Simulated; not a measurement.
Total energies of Co(trop)3 (C₂₁H₁₅CoO₆) from the program at r2SCAN-D4/def2-TZVP, gas phase (1 Eh = 27.2114 eV = 2625.5 kJ/mol). The reference geometry is relaxed at r2SCAN-D4/def2-SVP.

```
                 state                       geometry  energy (Eh)
      charge 0 singlet                      reference  -2643.31337
      charge 1 doublet                      reference  -2643.06572
     charge -1 doublet                      reference  -2643.34890
      charge 0 triplet  relaxed at r2SCAN-D4/def2-SVP  -2643.28129
      charge 0 quintet  relaxed at r2SCAN-D4/def2-SVP  -2643.29141
free Co atom (quartet)                              –  -1382.70371
 free O atom (triplet)                              –    -75.05861
 free C atom (triplet)                              –    -37.83292
 free H atom (doublet)                              –     -0.49993
```

Single mean-field runs in def2-TZVP are fitted with def2-universal-jkfit.

(1) Work out the vertical ionisation energy to the doublet.

(2) Work out the vertical electron affinity, to the doublet.

(3) Give the fundamental gap IE − EA, the Mulliken electronegativity (IE + EA)/2 and the hardness (IE − EA)/2.

(4) Which of the charge 0 states is lowest, and how far above it are the others?

(5) What is the binding energy per atom against free atoms?

(1) E(charge 1 doublet) − E(charge 0 singlet) = -2643.06572 − (-2643.31337) = 0.24765 Eh = 6.74 eV. For comparison, −ε of the highest occupied level is 5.06 eV at this level, 1.68 eV less.

(2) E(charge 0 singlet) − E(charge -1 doublet) = -2643.31337 − (-2643.34890) = 0.03553 Eh = 0.97 eV. The basis lacks diffuse functions, which makes affinities too small.

(3) From the values in Eh: IE − EA = 0.24765 − 0.03553 = 0.21212 Eh = 5.77 eV; (IE + EA)/2 = 3.85 eV; (IE − EA)/2 = 2.89 eV. The HOMO–LUMO gap of the same run is 2.59 eV, 3.18 eV smaller than the fundamental gap.

(4) The singlet. triplet: -2643.28129 − (-2643.31337) = 0.03208 Eh = 84.2 kJ/mol; quintet: -2643.29141 − (-2643.31337) = 0.02196 Eh = 57.7 kJ/mol.

(5) Atoms: 1 × (-1382.70371) + 6 × (-75.05861) + 21 × (-37.83292) + 15 × (-0.49993) = -2635.04564 Eh. Binding: -2635.04564 − (-2643.31337) = 8.26773 Eh = 224.98 eV, or 5.23 eV for each of 43 atoms (no zero-point energy, no counterpoise term).

The restricted singlet is unstable towards broken spin symmetry in Hartree–Fock (as tested in another run); at r2SCAN-D4/def2-TZVP this wasn't settled. At r2SCAN-D4/def2-TZVP the gap within one spin of the charge 1 doublet nearly closes, so an electron or hole may be smeared out by delocalisation error. At r2SCAN-D4/def2-TZVP the gap within one spin of the charge -1 doublet nearly closes, so an electron or hole may be smeared out by delocalisation error. At r2SCAN-D4/def2-TZVP the highest occupied level of the charge -1 doublet lies above zero (up to 0.53 eV). By energy differences its removal costs 0.97 eV (vertical, to the charge 0 singlet, at r2SCAN-D4/def2-TZVP); self-interaction error and the lack of diffuse functions both raise the level.

Timing: 5 timed runs behind this (r2SCAN-D4/def2-TZVP single point; inputs of 43 atoms) took 9.5 to 61 s of wall time each (median 16 s), on one NVIDIA H100 GPU, with 4 threads of AMD EPYC 7R13. Launch command: `dft run in.yaml --threads 4 --pin off --events-out ev --progress --plain --max-ram 46080MiB --backend cuda --devices 0, --max-vram 37GiB`. The hosts and some GPUs were shared, and the program was a development build.
